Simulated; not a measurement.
Calculated with an electronic-structure code (gas phase, PBE0-D4/def2-TZVP geometries, no zero-point term in ΔE). CCSD(T)/CBS is the MP2 limit (def2-TZVPP, def2-QZVPP) plus CCSD(T) − MP2 in def2-TZVPP, frozen cores. This one scheme is used for every species. DFT in def2-TZVPP. Elements past krypton have def2 core potentials. For Sb outer-core shells are correlated without core-valence functions, which leaves a few kJ/mol of doubt a bond. Each species was taken in one conformer, which may not be the lowest.

Consider the ligand exchange at the Sb–C bond: `C[O][SbH][CH3]` + H–F → `C[O][SbH][F]` + CH₄.

Is it downhill or uphill in electronic energy at CCSD(T)/CBS, and by how much? (Best estimate.)

The calculation gave: Downhill: ΔE = -87.7 kJ/mol.

What do these levels give: LDA (SPW92), PBE0-D4, BHLYP-D4, PBE-QIDH, r2SCAN0, BHLYP? (Estimate.)

Computed: LDA (SPW92) -90.7, PBE0-D4 -89.1, BHLYP-D4 -100.2, PBE-QIDH -85.0, r2SCAN0 -95.3, BHLYP -106.0 kJ/mol.

Largest T1 diagnostic among the species: 0.015.

Leaving LDA and LC-ωPBE aside and taking each functional with its dispersion term where it has one, the values, not all of them listed here, spread over 31.5 kJ/mol, from B97M-V to PBE-QIDH. LDA lies +9.5 kJ/mol from PBE without D4. From PBE to PBE0 (25 % exact exchange), in def2-TZVPP and without D4, ΔE moves by +7.7 kJ/mol.

Wall-clock times of runs on species here (2 to 11 atoms): BHLYP-D4/def2-TZVPP single point (4 runs), 0.2 to 2.7 s each; CCSD(T)/def2-TZVPP single point (4 runs), 0.25 s to 3.2 min each. They ran on 2 to 4 threads of Arm Neoverse V2 (where recorded). Some hosts were shared with other jobs. The program was a development build.
